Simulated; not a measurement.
Reactions of `C=CCO`.

Calculated with an electronic-structure code (gas phase, PBE0-D4/def2-TZVP geometries, no zero-point term in ΔE). CBS: MP2 limit from def2 TZ/QZ plus the TZ coupled-cluster correction, frozen cores. This one scheme is used for every species, atoms too. DFT in def2-TZVPP. No spin–orbit coupling; open shells (•) take unrestricted orbitals. Spin–orbit coupling would lower the free atoms: a little for C, Cl, O. Each species was taken in one conformer, which may not be the lowest.

| reaction | B2PLYP (kJ/mol) | ωB97X-V (kJ/mol) | r2SCAN-D4 (kJ/mol) | CCSD(T)/CBS(def2) (kJ/mol) |
| --- | --- | --- | --- | --- |
| `C=CCO` + `BN[SiH3]` → `BN[SiH2]C=C` + CH₃OH | -25 | -24 | -25 | -27 |
| `C=CCO` → `C1COC1` | 46 | 25 | 39 | 46 |
| `C=CCO` → `CCC=O` | -61 | -65 | -62 | -53 |
| `C=CCO` → 3 C• + 6 H• + O• | 3971 | 4001 | 4011 | 4006 |
| `C=CCO` → `CC(C)=O` | -92 | -97 | -98 | -84 |
| `C=CCO` + Cl• → `C=CC[O]`• + HCl | 24 | 15 | 1 | 30 |
| `C=CCO` + `BO` → `OBCO` + `C=C` | -27 | -27 | -30 | -27 |
| `C=CCO` + `BNB` → `BN(B)CC=C` + H₂O | -10 | -13 | -14 | -23 |
| `C=CCO` + `O[SiH2][SiH3]` → `OC[SiH](O)[SiH3]` + `C=C` | -5 | -7 | -9 | -8 |
| `C=CCO` + `OB(O)O` → `C=COB(O)O` + CH₃OH | 42 | 41 | 40 | 48 |

Largest T1 diagnostic: 0.020, for `C=CC[O]`•.

Wall-clock times of runs on species here (2 to 15 atoms): PBE0-D4/def2-TZVPP single point (19 runs), 0.2 to 7 s each; PBE0-D4/def2-TZVP vibrational analysis (17 runs), 0.8 s to 5 min each. They ran on 2 to 4 threads of various AMD EPYC and Arm Neoverse processors (where recorded). Some hosts were shared, and the program was a development build.
